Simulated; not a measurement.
Results of a calculation; reference values are marked as such.
Valence configurations of Ts I (all share [Rn]). Level of theory: scalar-relativistic Kohn-Sham, SCAN, spin-polarised, spherical densities, finite nucleus; open shells are filled with parallel spins first (spin-orbit coupling, left out, can overturn this in heavy ions); meta-GGA in the generalised Kohn-Sham scheme; Fermi nuclear charge, rms radius 6.13 fm (estimated from 0.836 A^(1/3) + 0.57 fm) (a radial shooting solver on a logarithmic mesh with Libxc functionals). Energies are relative to 5f14 6d10 7s2 7p5; eigenvalues in eV for spin up.

[
 {"valence": "5f14 6d10 7s2 7p5", "E (eV)": "0.000", "moment (Bohr magnetons)": "1", "e(5f)": "-140.90", "e(6d)": "-31.509", "e(7p)": "-6.868", "e(7s)": "-24.871"},
 {"valence": "5f14 6d10 7s1 7p6", "E (eV)": "19.042", "moment (Bohr magnetons)": "1", "e(5f)": "-143.17", "e(6d)": "-33.477", "e(7p)": "-7.471", "e(7s)": "-26.382"},
 {"valence": "5f14 6d9 7s2 7p6", "E (eV)": "26.424", "moment (Bohr magnetons)": "1", "e(5f)": "-145.79", "e(6d)": "-35.252", "e(7p)": "-7.413", "e(7s)": "-26.817"},
 {"valence": "5f13.5 6d10 7s2 7p5.5", "E (eV)": "68.848", "moment (Bohr magnetons)": "1", "e(5f)": "-147.44", "e(6d)": "-34.018", "e(7p)": "-7.190", "e(7s)": "-26.057"},
 {"valence": "5f13.5 6d9.5 7s2 7p6", "E (eV)": "82.648", "moment (Bohr magnetons)": "1", "e(5f)": "-149.85", "e(6d)": "-35.858", "e(7p)": "-7.405", "e(7s)": "-26.942"},
 {"valence": "5f13 6d10 7s2 7p6", "E (eV)": "140.29", "moment (Bohr magnetons)": "1", "e(5f)": "-153.94", "e(6d)": "-36.470", "e(7p)": "-7.427", "e(7s)": "-27.116"}
]

A standard periodic table (an extrapolation for this element) lists [Rn] 5f14 6d10 7s2 7p5 as the ground configuration; this level of theory agrees among the configurations tried. The energies are those of spherical high-spin densities, not of single terms.

Cost: 6 timed runs behind this took 0.42 to 0.57 s of wall time each (median 0.46 s), on one thread (processor not recorded).
